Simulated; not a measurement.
Reactions of CH$_{7}$ClSiSn (`[SiH3][CH2][SnH2][Cl]`).

Computed with an electronic-structure code on PBE0-D4/def2-TZVP structures; ΔE is electronic, products minus reactants. CBS: MP2 limit from def2 TZ/QZ plus the TZ coupled-cluster correction, frozen cores. This one scheme is used for every species. Functionals use def2-TZVPP. Elements past krypton have def2 core potentials. For Br, I, Se, Sn outer-core shells are correlated without core-valence functions, which leaves a few kJ/mol of doubt a bond. Scalar relativity is left out up to krypton. One conformer a species, not always the lowest. Close contacts that the SMILES don't draw, and that count in the energies: I···B 2.66 Å in `BB(C)I`.

```csv
reaction,PBE-D4 (kcal/mol),ωB97M-V (kcal/mol)
`[SiH3][CH2][SnH2][Cl]` + HCl → `[Cl][SnH2][Cl]` + `C[SiH3]`,-23.1,-23.5
`[SiH3][CH2][SnH2][Cl]` + `[CH3][SnH2][SeH]` → `[Cl][SnH2][SeH]` + `[CH3][SnH2][CH2][SiH3]`,1.3,1.8
`[SiH3][CH2][SnH2][Cl]` + H₂S → `[SiH3]CS` + `[Cl][SnH3]`,11.7,12.4
`[SiH3][CH2][SnH2][Cl]` + `BB(C)I` → `[Cl][SnH2][I]` + `BB(C)C[SiH3]`,-7.3,-10.2
`[SiH3][CH2][SnH2][Cl]` + `O[SiH](O)CCl` → `[OH][SnH2][CH2][SiH3]` + `O[SiH](Cl)CCl`,16.8,19.0
`[SiH3][CH2][SnH2][Cl]` + CH₄ → `[CH3][SnH2][CH2][SiH3]` + HCl,28.3,29.0
`[SiH3][CH2][SnH2][Cl]` + HBr → `[Cl][SnH2][Br]` + `C[SiH3]`,-26.2,-26.5
`[SiH3][CH2][SnH2][Cl]` + H₂S → `[SiH3][CH2][SnH2][SH]` + HCl,7.0,8.3
`[SiH3][CH2][SnH2][Cl]` + `OC(O)(O)F` → `OC(O)(F)O[SiH3]` + `[CH3][SnH2][Cl]`,-17.3,-20.1
`[SiH3][CH2][SnH2][Cl]` + CH₃SH → `C[S][SnH2][Cl]` + `C[SiH3]`,-17.8,-16.5
```

(1) Give the CCSD(T)/CBS values in the same order. (An estimate is asked.)

Largest T1 diagnostic: 0.013, for `[OH][SnH2][CH2][SiH3]`.

## Answers

(1) The calculation gave: -21.8, 1.8, 14.7, -8.6, 18.7, 28.1, -25.6, 7.8, -19.6, -16.0 kcal/mol.

Wall times of runs on species here (2 to 15 atoms): PBE-D4/def2-TZVPP single point (25 runs), 0.2 to 4.4 s each on 2 to 4 threads, plus one NVIDIA H100 GPU for one of the runs; PBE0-D4/def2-TZVP vibrational analysis (17 runs), 1.5 s to 5.9 min each on 2 to 4 threads. They ran on various AMD EPYC, Arm Neoverse and Intel Xeon processors (where recorded). Some hosts and some GPUs were shared with other jobs. The program was a development build.
